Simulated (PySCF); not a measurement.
## Spin states and ions at one geometry of [Pb(CN)3]+

PySCF 2.14.0, RKS r2SCAN, Pb def2-SVP with ECP60, C def2-SVP, N def2-SVP; non-relativistic Hamiltonian with scalar-relativistic core potentials where named; density fitting; no spin-orbit coupling; singlets restricted, open shells unrestricted. The geometry is relaxed for charge +1, singlet, vacuum:

```xyz
7

Pb    0.5401    0.0000    0.0000
C    -0.5308    0.0000    1.8438
N    -1.1213    0.0000    2.8517
C    -0.5308    0.0000   -1.8438
N    -1.1213    0.0000   -2.8517
C     2.6722    0.0000    0.0000
N     3.8403    0.0000    0.0000
```

Energies count from the relaxed state; an electron taken off or put on is at rest in vacuum. Charges and spins are Mulliken's.

```csv
state,energy (eV),spin squared,charge on Pb1 (e),spin on Pb1 (e),dipole about the centre of mass (D)
"charge +1, singlet, vacuum",0.00,0.00,1.20,0.00,0.02
"charge +1, triplet, vacuum",3.54,2.03,0.83,0.87,0.76
"charge +2, doublet, vacuum",17.14,0.77,1.35,0.00,0.86
```

What does the state charge 0, doublet, vacuum give?

energy (eV) -8.61, spin squared 0.76, charge on Pb1 (e) 0.65, spin on Pb1 (e) 0.90, dipole about the centre of mass (D) 0.03.

With an electron taken off (doublet) the charges change, summed by element, by Pb +0.15 e, C +0.36 e, N +0.49 e. The vertical ionisation energy is 17.14 eV, against −ε(HOMO) = 14.61 eV of the relaxed state. The level lies 2.5 eV too high, as is usual for semilocal functionals and global hybrids, which keep a self-interaction error.

With an electron put on (doublet) the charges change, summed by element, by Pb -0.55 e, C -0.02 e, N -0.43 e. The vertical electron affinity is 8.61 eV, against −ε(LUMO) = 10.92 eV of the relaxed state.

Open shells may have lower solutions than those found. Hard to converge, so the more doubtful: charge +2, doublet, vacuum.

No frequency check is given that shows the relaxed geometry to be a minimum.

Cost: 5 timed runs behind this (inputs of 7 atoms) took 5.9 s to 1.9 min of wall time each (median 30 s), on 2 threads of Arm Neoverse V2. The hosts were shared with other jobs, which can slow a run.
